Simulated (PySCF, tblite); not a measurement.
C7H5ClO4.
Numbering: `[CH3:1][O:2][C:3](=[O:4])[c:5]1[cH:6][o:7][c:8]([C:9](=[O:10])[Cl:11])[cH:12]1` (hydrogens: H13, H14, H15 on C1; H16 on C6; H17 on C12)

Cartesian coordinates in Å at the GFN2-xTB level; atoms count from 1:
```
atom  x, y, z in Å
C1    -3.3735    0.3702   -0.2624
O2    -1.9619    0.4380   -0.1095
C3    -1.2982   -0.7077   -0.2809
O4    -1.8171   -1.7597   -0.5544
C5     0.1533   -0.5238   -0.0959
C6     1.1111   -1.5087   -0.2125
O7     2.3193   -1.0250    0.0122
C8     2.1883    0.2953    0.2840
C9     3.3396    1.1232    0.5752
O10    3.3385    2.2865    0.8293
Cl11   4.8471    0.2076    0.5196
C12    0.8592    0.6560    0.2295
H13   -3.8113   -0.2306    0.5376
H14   -3.6295   -0.0832   -1.2219
H15   -3.7343    1.3941   -0.2120
H16    1.0094   -2.5512   -0.4469
H17    0.4529    1.6312    0.3993
```

Computed with PBE0/pcSseg-1 in PySCF (dipole) on a GFN2-xTB geometry, gas phase.

Take the most abundant isotopes and a rigid rotor. The values belong to one conformer with, in the numbering `[CH3:1][O:2][C:3](=[O:4])[c:5]1[cH:6][o:7][c:8]([C:9](=[O:10])[Cl:11])[cH:12]1`, C1–O2–C3–O4 0°, O2–C3–C5–C6 180°, O7–C8–C9–O10 180°.

Question: Give the principal moments of inertia and the rotational constants in MHz.

Answer: Ia = 205.56, Ib = 1399.32, Ic = 1601.69 u·Å²; 505379 MHz·u·Å²/I gives A = 2459, B = 361.2, C = 315.5 MHz.

Question: What kind of rotor is it?

Answer: A near-prolate asymmetric top: κ = (2 × 361.2 − 2459 − 315.5)/(2459 − 315.5) = -0.96.

Question: What does the inertial defect say?

Answer: Not planar: Δ = Ic − Ia − Ib = -3.18 u·Å². For a rigid frame Δ = −2 Σ m c², so Σ m c² = 1.59 u·Å² lies off the ab plane, practically all of it from hydrogen. The atom farthest from that plane is 0.94 Å away.

Question: Give the other two planar moments, Paa and Pbb, and the rms extents of the mass along the axes.

Answer: Paa = Σ m a² = (Ib + Ic − Ia)/2 = 1397.73 and Pbb = Σ m b² = (Ia + Ic − Ib)/2 = 203.96 u·Å². With the mass M = 187.99 u, the rms extents √(P/M) along a, b and c are 2.73, 1.04, 0.09 Å.

Question: Which lines would a microwave search look for?

Answer: The dipole components are |μa| = 3.37 D, |μb| = 0.00 D, |μc| = 0.01 D. The squared components, which scale the intensities, stand as 1.00 : 0.00 : 0.00 (a : b : c). Some lines, for components of 0.1 D or more:

| type | branch | J(Ka,Kc) | MHz | lower level (cm⁻¹) |
| --- | --- | --- | --- | --- |
| a | Q | 4(1,3) ← 4(1,4) | 456 | 0.289 |
| a | R | 1(0,1) ← 0(0,0) | 677 | 0.000 |
| a | R | 2(1,2) ← 1(1,1) | 1308 | 0.093 |
| a | R | 2(0,2) ← 1(0,1) | 1353 | 0.023 |
| a | R | 2(1,1) ← 1(1,0) | 1399 | 0.094 |
| a | R | 3(1,3) ← 2(1,2) | 1961 | 0.136 |
| a | R | 3(0,3) ← 2(0,2) | 2027 | 0.068 |
| a | R | 3(2,2) ← 2(2,1) | 2030 | 0.351 |
| a | R | 3(2,1) ← 2(2,0) | 2033 | 0.351 |
| a | R | 3(1,2) ← 2(1,1) | 2098 | 0.141 |
| a | R | 4(1,4) ← 3(1,3) | 2614 | 0.202 |
| a | R | 4(0,4) ← 3(0,3) | 2699 | 0.135 |
| a | R | 4(2,3) ← 3(2,2) | 2706 | 0.418 |
| a | R | 4(3,2) ← 3(3,1) | 2708 | 0.772 |
| a | R | 4(3,1) ← 3(3,0) | 2708 | 0.772 |
| a | R | 4(2,2) ← 3(2,1) | 2714 | 0.418 |
| a | R | 4(1,3) ← 3(1,2) | 2797 | 0.211 |

Its GFN2-xTB frequencies are all real (lowest 36 cm⁻¹). These are rigid-rotor constants of the computed structure; measured ground-state constants (B0) also hold zero-point vibration. A rigid rotor knows nothing of internal rotation, which can split or shift real lines. Quadrupole hyperfine structure (35Cl) is left out.

Wall-clock, with 17 atoms in the input: PBE0/pcSseg-1 NMR shielding in PySCF, 43 s. Ran on one thread of Intel Xeon Platinum 8488C. Time covers all that its run computed. The hosts were shared, so times are rough.
